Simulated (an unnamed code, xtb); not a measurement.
**Relative energy of two structures of BCuHN2**

We compare a, `[N]=N[BH][Cu]`, a doublet, with b, a doublet given by its coordinates. Both are isolated molecules in the gas phase, relaxed with PBE0-D3(BJ)/def2-SVP; the shapes shown needn't be the lowest conformers.

a (Å):

```xyz
5

B    -2.7487    1.3074    1.2920
Cu   -0.9122    0.6739    1.1705
N    -3.2716    3.6705    0.5105
N    -3.0538    2.6063    0.8660
H    -3.6824    0.6679    1.7138
```

b (Å):

```yaml
atoms:
  - { symbol: B, position_ang: [-2.8959, 1.8875, 1.0936] }
  - { symbol: Cu, position_ang: [-0.4122, 2.1880, 1.9877] }
  - { symbol: N, position_ang: [-3.6881, 0.9482, 0.6008] }
  - { symbol: N, position_ang: [-2.0583, 2.8001, 1.5950] }
  - { symbol: H, position_ang: [-4.6506, 1.1101, 0.3233] }
```

Close contacts (Å): B1–Cu2 2.66, B1–N3 1.32, B1–N4 1.34, Cu2–N4 1.80, N3–H5 1.01.

Task: Estimate which is lower in electronic energy at CCSD(T)/def2-SVP, and by roughly how much.

Result: The CCSD(T)/def2-SVP calculation puts structure b lower, by 0.263 eV.

Level by level:

```csv
level,geometry,E(b) − E(a) (eV),departure from the last row (eV),"job, with rough time for the two"
PBE0-D3(BJ)/def2-SVP,PBE0-D3(BJ)/def2-SVP,−0.206,+0.057,"optimisation, 2.9 min"
HF/def2-SVP,PBE0-D3(BJ)/def2-SVP,−0.885,−0.622,part of the CCSD(T) run
MP2/def2-SVP,PBE0-D3(BJ)/def2-SVP,−0.387,−0.124,part of the CCSD(T) run
CCSD(T)/def2-SVP,PBE0-D3(BJ)/def2-SVP,−0.263,,"single point, 86 s"
```

None of the levels shown reverses the order. The largest departure from CCSD(T)/def2-SVP is that of HF/def2-SVP, 0.622 eV. Levels run at GFN2-xTB geometries aren't shown. MP2 in a larger basis moves the difference by +0.004 eV, a step that isn't added because spin contamination makes open-shell MP2 unreliable in this search.

With harmonic frequencies from PBE0-D3(BJ)/def2-SVP (ideal gas, rigid rotor, one conformer each, 298.15 K, 1 atm): on the last row, ΔE + ΔZPE = −0.258, ΔH = −0.250, ΔG = −0.268 eV.

Open shells are spin-unrestricted, with notable spin contamination under HF/def2-SVP, MP2/def2-SVP, CCSD(T)/def2-SVP. The correlated steps freeze 8 core orbitals; the last core shell of Cu is correlated, in a basis made for valence electrons. Programs: unnamed code; the last row on 1 thread of Arm Neoverse V1 on a shared host.

Run times: 14 timed runs behind this (inputs of 5 atoms), on one thread of Arm Neoverse V1. The machines were shared, so the times are rough. The unnamed code was a development build.
